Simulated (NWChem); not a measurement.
```json
[
 {"": "A", "SMILES": "F[B]([GeH3])Cl", "formula": "BGeH3ClF", "geometry optimised at": "PBE0/def2-SVP"},
 {"": "B", "SMILES": "CBF", "formula": "CH4BF", "geometry optimised at": "PBE0/def2-SVP"},
 {"": "C", "SMILES": "[CH3][In]([CH3])[F]", "formula": "C2H6FIn", "geometry optimised at": "PBE-D3(BJ)/def2-SVP"},
 {"": "D", "SMILES": "C=[CH][Ga]([OH])[F]", "formula": "C2H4FGaO", "geometry optimised at": "PBE0/def2-SVP"}
]
```

**Question.** Rank by dipole moment, lowest first, as NWChem gives it at TPSSh/def2-SVP; def2 core potentials past Kr. Flexible species stand in one conformer each, which need not be the lowest.

**Answer.** A (0.40 D), B (1.18 D), D (1.54 D), C (3.50 D)
